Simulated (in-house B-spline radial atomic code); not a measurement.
Ionisation energies along the 38-electron series, configuration [Kr] 4d2, as differences of self-consistent energies. NIST's values go from ground level to ground level; the uncertainty of those that are theory runs from under 0.1 % in few-electron ions to several per cent in heavy many-electron ones. Computed with a radial B-spline atomic code at the basis-set limit: non-relativistic Hartree-Fock, average of the configuration, point nuclei.

This level leaves out relativity, spin-orbit splitting included, which matters for heavy ions.

```
  ion  configuration after  ionisation energy (eV)  IE/(q+1)² (eV)  -ε less Coulomb ΔSCF (eV)  tabulated value (eV)    tabulated kind  computed minus tabulated (eV)
Pt40+             [Kr] 4d1                  1864.0          1.1089                    0.91899                  1883  tabulated theory                            -19
Au41+             [Kr] 4d1                  1946.4          1.1034                    0.92249                  1967  tabulated theory                            -21
Hg42+             [Kr] 4d1                  2030.5          1.0982                     0.9259                  2052  tabulated theory                            -22
Tl43+             [Kr] 4d1                  2116.3          1.0931                    0.92921                  2140  tabulated theory                            -24
Pb44+             [Kr] 4d1                       ?               ?                          ?                     ?  tabulated theory                              ?
Bi45+             [Kr] 4d1                  2293.0          1.0837                    0.93556                  2321  tabulated theory                            -28
Po46+             [Kr] 4d1                       ?               ?                          ?                     ?  tabulated theory                              ?
At47+             [Kr] 4d1                  2476.6          1.0749                    0.94156                  2510  tabulated theory                            -33
Rn48+             [Kr] 4d1                  2571.0          1.0708                    0.94444                  2606  tabulated theory                            -35
Fr49+             [Kr] 4d1                  2667.0          1.0668                    0.94724                  2706  tabulated theory                            -39
Ra50+             [Kr] 4d1                  2764.8           1.063                    0.94997                  2806  tabulated theory                            -41
Ac51+             [Kr] 4d1                       ?               ?                          ?                     ?  tabulated theory                              ?
Th52+             [Kr] 4d1                  2965.4          1.0557                    0.95523                  3013  tabulated theory                            -48
Pa53+             [Kr] 4d1                  3068.3          1.0522                    0.95776                  3119  tabulated theory                            -51
 U54+             [Kr] 4d1                  3172.9          1.0489                    0.96022                  3228  tabulated theory                            -55
```

**Question.** Fill in the row of Pb44+.

**Answer.** ionisation energy (eV): 2203.8; IE/(q+1)² (eV): 1.0883; -ε less Coulomb ΔSCF (eV): 0.93243; tabulated value (eV): 2230; computed minus tabulated (eV): -26.

**Question.** Fill in the row of Po46+.

**Answer.** ionisation energy (eV): 2384.0; IE/(q+1)² (eV): 1.0792; -ε less Coulomb ΔSCF (eV): 0.9386; tabulated value (eV): 2414; computed minus tabulated (eV): -30.

**Question.** Fill in the row of Ac51+.

**Answer.** ionisation energy (eV): 2864.3; IE/(q+1)² (eV): 1.0593; -ε less Coulomb ΔSCF (eV): 0.95264; tabulated value (eV): 2908; computed minus tabulated (eV): -44.

Timing: 30 timed runs behind this took 0.04 to 0.1 s of wall time each (median 0.07 s), on one thread (processor not recorded).
